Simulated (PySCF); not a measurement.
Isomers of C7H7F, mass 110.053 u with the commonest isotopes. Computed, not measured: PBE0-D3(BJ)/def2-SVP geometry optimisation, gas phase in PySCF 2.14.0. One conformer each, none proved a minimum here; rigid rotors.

**Question.** Order these by rotational constant B, smallest first.
A. `Cc1cccc(F)c1`
B. `[CH:1]#[C:2][C@@H:3]1[CH:4]=[CH:5][C@H:6]([F:7])[CH2:8]1` with C2–C3–C4–C5 -139°, C4–C5–C6–F7 135°, C5–C6–C8–C3 -23°, C2–C3–C8–C6 147°
C. `C#C[C@@H]1C[C@]12C[C@@H]2F`

**Answer.** B (1280 MHz), C (1389 MHz), A (1764 MHz).

**Question.** Order these by out-of-plane moment Σ m c² = (Ia + Ib − Ic)/2, largest first.
A. `C#C[C@@H]1C[C@]12C[C@@H]2F`
B. `[CH:1]#[C:2][C@@H:3]1[CH:4]=[CH:5][C@H:6]([F:7])[CH2:8]1` with C2–C3–C4–C5 -139°, C4–C5–C6–F7 135°, C5–C6–C8–C3 -23°, C2–C3–C8–C6 147°
C. `Cc1cccc(F)c1`

**Answer.** A (50.84 u·Å²), B (24.20 u·Å²), C (1.59 u·Å²).

**Question.** Order these by rotational constant C, smallest first.
A. `Cc1cccc(F)c1`
B. `C#C[C@@H]1C[C@]12C[C@@H]2F`
C. `[CH:1]#[C:2][C@@H:3]1[CH:4]=[CH:5][C@H:6]([F:7])[CH2:8]1` with C2–C3–C4–C5 -139°, C4–C5–C6–F7 135°, C5–C6–C8–C3 -23°, C2–C3–C8–C6 147°

**Answer.** C (1121 MHz), A (1200 MHz), B (1266 MHz).

```tsv
SMILES	point group	Ia (u·Å²)	Ib (u·Å²)	Ic (u·Å²)	κ	μa (D)	μb (D)	μc (D)
Cc1cccc(F)c1	–	137.98	286.43	421.24	-0.54	1.58	0.46	0.06
C#C[C@@H]1C[C@]12C[C@@H]2F	C1	136.97	363.95	399.24	-0.90	0.07	1.52	0.87
C#C[C@@H]1C=C[C@H](F)C1	C1	104.34	394.81	450.75	-0.91	0.79	0.93	1.18
```

Run times: 3 timed runs behind this (PBE0-D3(BJ)/def2-SVP geometry optimisation; inputs of 15 atoms) took 42 to 75 s of wall time each, on one thread of Arm Neoverse V1 (where recorded). Some hosts were shared, so the times are rough.
